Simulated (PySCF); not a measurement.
PySCF job for Be(Me) (CH₃Be), SMILES [CH3][Be+], charge +1, M06-2X/def2-TZVPD. Coordinates come from a PBE-D3(BJ)/def2-TZVPD optimisation. The multiplicity is an assumed one; other spin states were not compared. The isomer is the one that the SMILES or the coordinates give; other isomers of the formula were not compared.

```python
import numpy as np
from pyscf import gto, scf, dft, lo
from pyscf.data import radii
from pyscf.prop.polarizability import rks as pol

mol = gto.M(
    atom='''
    Be    0.00000000   -0.00000000   -1.22949879
    C    -0.00000000    0.00000000    0.42583694
    H     0.90199473   -0.52076690    0.78765785
    H    -0.90199472   -0.52076690    0.78765784
    H     0.00000000    1.04153379    0.78765785
    ''',
    basis='def2-TZVPD',
    charge=1,
    spin=0,
    symmetry=True,
    max_memory=1600,
    verbose=4,
)
mf = dft.RKS(mol, xc='m06-2x').density_fit(auxbasis='def2-universal-jkfit')
mf.grids.level = 4
mf.conv_tol = 1e-10
mf.max_cycle = 100
mf.kernel()
mf.analyze()

# [left out here: the lines that compute and print the populations, bond orders and multipoles]
```

Program output:

```
PySCF version 2.14.0

[INPUT] verbose = 4
[INPUT] num. atoms = 5
[INPUT] num. electrons = 12
[INPUT] charge = 1
[INPUT] spin (= nelec alpha-beta = 2S) = 0
[INPUT] symmetry True subgroup None
[INPUT] Mole.unit = angstrom
[INPUT] Symbol           X                Y                Z      unit          X                Y                Z       unit  Magmom
[INPUT]  1 Be     0.000000000000   0.000000000000  -1.229498790000 AA    0.000000000000   0.000000000000  -2.323415983584 Bohr   0.0
[INPUT]  2 C      0.000000000000   0.000000000000   0.425836940000 AA    0.000000000000   0.000000000000   0.804715190323 Bohr   0.0
[INPUT]  3 H      0.901994730000  -0.520766900000   0.787657850000 AA    1.704523005501  -0.984106815739   1.488457616364 Bohr   0.0
[INPUT]  4 H     -0.901994720000  -0.520766900000   0.787657840000 AA   -1.704522986604  -0.984106815739   1.488457597466 Bohr   0.0
[INPUT]  5 H      0.000000000000   1.041533790000   0.787657850000 AA    0.000000000000   1.968213612580   1.488457616364 Bohr   0.0

nuclear repulsion = 19.988430419547
point group symmetry = C3v, use subgroup Cs
symmetry origin: [ 1.45363547e-09 -1.45363550e-09  2.90727090e-09]
symmetry axis x: [ 8.66025404e-01  5.00000000e-01 -1.80470558e-09]
symmetry axis y: [ 2.29300769e-09 -3.62194652e-10  1.00000000e+00]
symmetry axis z: [ 5.00000000e-01 -8.66025404e-01 -1.46017361e-09]
num. orbitals of irrep A' = 57
num. orbitals of irrep A" = 29
number of shells = 38
number of NR pGTOs = 116
number of NR cGTOs = 86
basis = def2-TZVPD
ecp = {}


[settings echo left out]
init E= -54.6297717307567
HOMO (A') = -0.397476189833966  LUMO (A') = -0.149612917266676  gap/eV = 6.74470
cycle= 1 E= -54.2734739559951  delta_E= 0.356  |g|= 0.228  |ddm|= 2.16
HOMO (A') = -0.602616498501485  LUMO (A') = -0.357630344028967  gap/eV = 6.66641
cycle= 2 E= -54.2837371909543  delta_E= -0.0103  |g|= 0.155  |ddm|= 0.558
HOMO (A') = -0.621764152880925  LUMO (A') = -0.345436507362557  gap/eV = 7.51926
cycle= 3 E= -54.2901621486498  delta_E= -0.00642  |g|= 0.0457  |ddm|= 0.182
HOMO (A') = -0.607858270894742  LUMO (A') = -0.339337426928596  gap/eV = 7.30682
cycle= 4 E= -54.2906553284814  delta_E= -0.000493  |g|= 0.00694  |ddm|= 0.063
HOMO (A') = -0.608891764057825  LUMO (A') = -0.34095145557519  gap/eV = 7.29103
cycle= 5 E= -54.2906727090246  delta_E= -1.74e-05  |g|= 0.00106  |ddm|= 0.0133
HOMO (A') = -0.608806074156401  LUMO (A') = -0.341093334373465  gap/eV = 7.28483
cycle= 6 E= -54.2906735197398  delta_E= -8.11e-07  |g|= 0.00027  |ddm|= 0.00281
HOMO (A') = -0.608755603038555  LUMO (A') = -0.341103668170806  gap/eV = 7.28318
cycle= 7 E= -54.2906735931588  delta_E= -7.34e-08  |g|= 2.66e-05  |ddm|= 0.00101
HOMO (A') = -0.60875092796215  LUMO (A') = -0.341105121013332  gap/eV = 7.28301
cycle= 8 E= -54.2906735937355  delta_E= -5.77e-10  |g|= 2.06e-06  |ddm|= 0.000185
HOMO (A') = -0.608751451215829  LUMO (A') = -0.34110496638888  gap/eV = 7.28303
cycle= 9 E= -54.2906735937376  delta_E= -2.1e-12  |g|= 2.72e-07  |ddm|= 1.23e-05
HOMO (A') = -0.608751345933232  LUMO (A') = -0.341104941487865  gap/eV = 7.28303
Extra cycle  E= -54.2906735937376  delta_E=    0  |g|= 1.92e-07  |ddm|= 7.94e-07
converged SCF energy = -54.2906735937376
**** SCF Summaries ****
Total Energy =                         -54.290673593737637
Nuclear Repulsion Energy =              19.988430419546997
One-electron Energy =                 -108.324136378659631
Two-electron Energy =                   34.045032365375000
Two-electron Coulomb Energy =           43.152259505912937
DFT Exchange-Correlation Energy =       -9.107227140537937
HOMO-LUMO gap [eV] =                     7.283029628227926
Wave-function symmetry = A'
occupancy for each irrep:     A'   A"
                               5    1
**** MO energy ****
MO #1 (A' #1), energy= -10.7373083398765 occ= 2
MO #2 (A' #2), energy= -4.63850123072964 occ= 2
MO #3 (A' #3), energy= -0.985504410398404 occ= 2
MO #4 (A' #4), energy= -0.673816021241398 occ= 2
MO #5 (A" #1), energy= -0.673815907268212 occ= 2
MO #6 (A' #5), energy= -0.608751345933232 occ= 2
MO #7 (A' #6), energy= -0.341104941487865 occ= 0
MO #8 (A" #2), energy= -0.232834188188444 occ= 0
MO #9 (A' #7), energy= -0.232833970444103 occ= 0
MO #10 (A' #8), energy= -0.131474534202976 occ= 0
MO #11 (A' #9), energy= -0.108968057927912 occ= 0
MO #12 (A' #10), energy= -0.0969537928389599 occ= 0
MO #13 (A" #3), energy= -0.0969537808640237 occ= 0
MO #14 (A' #11), energy= -0.0518305586381036 occ= 0
MO #15 (A' #12), energy= -0.0404472996306549 occ= 0
MO #16 (A" #4), energy= -0.0404471921025709 occ= 0
MO #17 (A' #13), energy= 0.000129889411429012 occ= 0
MO #18 (A' #14), energy= 0.00112478604549956 occ= 0
MO #19 (A" #5), energy= 0.00112482173597239 occ= 0
MO #20 (A' #15), energy= 0.0238355704278295 occ= 0
MO #21 (A" #6), energy= 0.0543733378171016 occ= 0
MO #22 (A' #16), energy= 0.0543734555189754 occ= 0
MO #23 (A" #7), energy= 0.0846115949302887 occ= 0
MO #24 (A' #17), energy= 0.084611832118318 occ= 0
MO #25 (A' #18), energy= 0.111657866967089 occ= 0
MO #26 (A" #8), energy= 0.121101980164515 occ= 0
MO #27 (A' #19), energy= 0.121102055178399 occ= 0
MO #28 (A' #20), energy= 0.139391706926831 occ= 0
MO #29 (A" #9), energy= 0.149936205487021 occ= 0
MO #30 (A' #21), energy= 0.150044713917915 occ= 0
MO #31 (A" #10), energy= 0.1500448200087 occ= 0
MO #32 (A' #22), energy= 0.17273802129453 occ= 0
MO #33 (A' #23), energy= 0.207037181376869 occ= 0
MO #34 (A' #24), energy= 0.269276175466711 occ= 0
MO #35 (A' #25), energy= 0.27443822946042 occ= 0
MO #36 (A" #11), energy= 0.274438642322055 occ= 0
MO #37 (A' #26), energy= 0.32589758746835 occ= 0
MO #38 (A" #12), energy= 0.329638878895654 occ= 0
MO #39 (A' #27), energy= 0.32963914821619 occ= 0
MO #40 (A' #28), energy= 0.350473822594799 occ= 0
MO #41 (A" #13), energy= 0.350474141583684 occ= 0
MO #42 (A' #29), energy= 0.448532132504004 occ= 0
MO #43 (A" #14), energy= 0.44853225717471 occ= 0
MO #44 (A' #30), energy= 0.472369909231526 occ= 0
MO #45 (A' #31), energy= 0.555467411884493 occ= 0
MO #46 (A" #15), energy= 0.57992316730124 occ= 0
MO #47 (A' #32), energy= 0.579923364922628 occ= 0
MO #48 (A' #33), energy= 0.604185764668349 occ= 0
MO #49 (A" #16), energy= 0.737005518679747 occ= 0
MO #50 (A' #34), energy= 0.737006571192968 occ= 0
MO #51 (A" #17), energy= 0.862894994703433 occ= 0
MO #52 (A' #35), energy= 0.862895892542529 occ= 0
MO #53 (A' #36), energy= 1.01593257403993 occ= 0
MO #54 (A" #18), energy= 1.44915581719464 occ= 0
MO #55 (A' #37), energy= 1.52958813010261 occ= 0
MO #56 (A" #19), energy= 1.52959013297123 occ= 0
MO #57 (A' #38), energy= 1.56813036681305 occ= 0
MO #58 (A' #39), energy= 1.71528186504481 occ= 0
MO #59 (A' #40), energy= 1.72867422400862 occ= 0
MO #60 (A" #20), energy= 1.72867471537597 occ= 0
MO #61 (A' #41), energy= 1.97327661802444 occ= 0
MO #62 (A' #42), energy= 2.06101312528555 occ= 0
MO #63 (A" #21), energy= 2.06102011409364 occ= 0
MO #64 (A' #43), energy= 2.1614135677042 occ= 0
MO #65 (A" #22), energy= 2.25373523043234 occ= 0
MO #66 (A' #44), energy= 2.25373688590924 occ= 0
MO #67 (A' #45), energy= 2.44368605671028 occ= 0
MO #68 (A" #23), energy= 2.44368703889686 occ= 0
MO #69 (A' #46), energy= 2.64473055594895 occ= 0
MO #70 (A' #47), energy= 2.87539559565517 occ= 0
MO #71 (A' #48), energy= 2.93080409950012 occ= 0
MO #72 (A" #24), energy= 2.93080659187 occ= 0
MO #73 (A" #25), energy= 2.98201233664654 occ= 0
MO #74 (A' #49), energy= 2.98201329630423 occ= 0
MO #75 (A" #26), energy= 3.14895514339986 occ= 0
MO #76 (A' #50), energy= 3.32721208890498 occ= 0
MO #77 (A" #27), energy= 3.32721521936348 occ= 0
MO #78 (A' #51), energy= 3.32972633184116 occ= 0
MO #79 (A' #52), energy= 4.04211550919896 occ= 0
MO #80 (A" #28), energy= 4.042126826279 occ= 0
MO #81 (A' #53), energy= 4.25122000419599 occ= 0
MO #82 (A" #29), energy= 5.34440590851205 occ= 0
MO #83 (A' #54), energy= 5.34440593975013 occ= 0
MO #84 (A' #55), energy= 5.76831695753185 occ= 0
MO #85 (A' #56), energy= 7.210761050422 occ= 0
MO #86 (A' #57), energy= 22.1295408236463 occ= 0
 ** Mulliken pop on meta-lowdin orthogonal AOs  **
 ** Mulliken pop  **
pop of  0 Be 1s           1.99986
pop of  0 Be 2s           0.59284
pop of  0 Be 3s           0.00914
pop of  0 Be 4s           0.00007
pop of  0 Be 5s           0.00024
pop of  0 Be 2px          0.00859
pop of  0 Be 2py          0.00859
pop of  0 Be 2pz          0.02255
pop of  0 Be 3px          0.00329
pop of  0 Be 3py          0.00329
pop of  0 Be 3pz          0.00551
pop of  0 Be 4px          0.00000
pop of  0 Be 4py          0.00000
pop of  0 Be 4pz          0.00098
pop of  0 Be 5px          0.00063
pop of  0 Be 5py          0.00063
pop of  0 Be 5pz          0.00223
pop of  0 Be 3dxy         0.00010
pop of  0 Be 3dyz         0.00000
pop of  0 Be 3dz^2        0.00130
pop of  0 Be 3dxz         0.00000
pop of  0 Be 3dx2-y2      0.00010
pop of  1 C 1s            1.99995
pop of  1 C 2s            1.15066
pop of  1 C 3s            0.00180
pop of  1 C 4s            0.00310
pop of  1 C 5s            0.00101
pop of  1 C 6s            0.00026
pop of  1 C 2px           1.19883
pop of  1 C 2py           1.19883
pop of  1 C 2pz           1.29116
pop of  1 C 3px           0.00012
pop of  1 C 3py           0.00012
pop of  1 C 3pz           0.00228
pop of  1 C 4px           0.00008
pop of  1 C 4py           0.00008
pop of  1 C 4pz           0.00313
pop of  1 C 3dxy          0.00138
pop of  1 C 3dyz          0.00048
pop of  1 C 3dz^2         0.00734
pop of  1 C 3dxz          0.00048
pop of  1 C 3dx2-y2       0.00138
pop of  1 C 4dxy          0.00015
pop of  1 C 4dyz          0.00201
pop of  1 C 4dz^2         0.00046
pop of  1 C 4dxz          0.00201
pop of  1 C 4dx2-y2       0.00015
pop of  1 C 5dxy          0.00011
pop of  1 C 5dyz          0.00053
pop of  1 C 5dz^2         0.00194
pop of  1 C 5dxz          0.00053
pop of  1 C 5dx2-y2       0.00011
pop of  1 C 4f-3          0.00091
pop of  1 C 4f-2          0.00004
pop of  1 C 4f-1          0.00004
pop of  1 C 4f+0          0.00150
pop of  1 C 4f+1          0.00004
pop of  1 C 4f+2          0.00004
pop of  1 C 4f+3          0.00000
pop of  2 H 1s            0.81424
pop of  2 H 2s            0.00285
pop of  2 H 3s            0.00270
pop of  2 H 2px           0.00054
pop of  2 H 2py           0.00026
pop of  2 H 2pz           0.00073
pop of  2 H 3px           0.00037
pop of  2 H 3py           0.00028
pop of  2 H 3pz           0.00037
pop of  3 H 1s            0.81424
pop of  3 H 2s            0.00285
pop of  3 H 3s            0.00270
pop of  3 H 2px           0.00054
pop of  3 H 2py           0.00026
pop of  3 H 2pz           0.00073
pop of  3 H 3px           0.00037
pop of  3 H 3py           0.00028
pop of  3 H 3pz           0.00037
pop of  4 H 1s            0.81424
pop of  4 H 2s            0.00285
pop of  4 H 3s            0.00270
pop of  4 H 2px           0.00012
pop of  4 H 2py           0.00069
pop of  4 H 2pz           0.00073
pop of  4 H 3px           0.00024
pop of  4 H 3py           0.00041
pop of  4 H 3pz           0.00037
 [note: PySCF takes these on meta-Lowdin orbitals]
 ** Mulliken atomic charges  **
charge of    0Be =      1.34006
charge of    1C =     -0.87301
charge of    2H =      0.17765
charge of    3H =      0.17765
charge of    4H =      0.17765

WARN: System has nonzero charge 1; the dipole moment is origin-dependent.
Location of origin: [0. 0. 0.]

Dipole moment(X, Y, Z, Debye): -0.00001, -0.00000, -6.31193
Mulliken charges [ 0.5913 -0.1273  0.1787  0.1786  0.1787] spin [0. 0. 0. 0. 0.]
lowdin charges [ 1.0542 -0.1559  0.0339  0.0339  0.0339] spin [0. 0. 0. 0. 0.]
meta_lowdin charges [ 1.3401 -0.873   0.1777  0.1777  0.1777] spin [0. 0. 0. 0. 0.]
IAO charges [ 1.4417 -1.0534  0.2039  0.2039  0.2039] spin [0. 0. 0. 0. 0.]
bond order Be1-C2: Mayer 1.043, Wiberg (Lowdin) 1.062
bond order Be1-H3: Mayer 0.117, Wiberg (Lowdin) 0.176
bond order C2-H3: Mayer 0.934, Wiberg (Lowdin) 0.971
bond order Be1-H4: Mayer 0.117, Wiberg (Lowdin) 0.176
bond order C2-H4: Mayer 0.934, Wiberg (Lowdin) 0.971
bond order H3-H4: Mayer -0.017, Wiberg (Lowdin) 0.127
bond order Be1-H5: Mayer 0.117, Wiberg (Lowdin) 0.176
bond order C2-H5: Mayer 0.934, Wiberg (Lowdin) 0.971
bond order H3-H5: Mayer -0.017, Wiberg (Lowdin) 0.127
bond order H4-H5: Mayer -0.017, Wiberg (Lowdin) 0.127
dipole / D [-0.     -0.     -6.3119] traceless quadrupole (Buckingham) / D A [[-5.9984 -0.      0.    ]
 [-0.     -5.9984  0.    ]
 [ 0.      0.     11.9968]]
ESP charges [ 1.4063 -1.971   0.5227  0.5227  0.5193]
Isotropic polarizability 25.9180734976
Polarizability anisotropy 13.4411566754
```

Self-consistency was reached.

Cost: very roughly 22 core-seconds.
